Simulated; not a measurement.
The structure below was handed to an optimiser as a first guess. GeI4, multiplicity 1.

```xyz
5

I     -0.8974     2.2758    -0.7303
Ge    -0.0077     0.0148    -0.0225
I     -1.7949    -1.8622    -0.3655
I      0.5863     0.1088     2.4734
I      2.1136    -0.5373    -1.3551
```
Charge 0, spin multiplicity 1.

The numbers are results of r2SCAN/def2-TZVP with def2 ECPs, unrestricted, not measurements.

After 4 energy evaluations the energy has fallen by 8.53 kJ/mol and the intended bonds are there, in a shape that is tetrahedral. The end point (Td): minimum.

Final geometry:
Distances (Å): I1–Ge2 2.512, Ge2–I3 2.512, Ge2–I4 2.512, Ge2–I5 2.512; angles (°): I1–Ge2–I3 109.5, I1–Ge2–I4 109.5, I1–Ge2–I5 109.5, I3–Ge2–I4 109.5, I3–Ge2–I5 109.5, I4–Ge2–I5 109.5.

No other multiplicity that converged ends lower. At the end point <S²> = 0.00. Spin–orbit coupling is left out, which matters for heavy atoms. Bonds are judged by distance (1.2 times the sum of covalent radii, 1.32 for bridging hydrogen, 1.5 where pieces are held stiffly; atoms across a flat four-ring of two O, N, S or halogen bridges, and doubly bridged s-block atoms, are not joined).
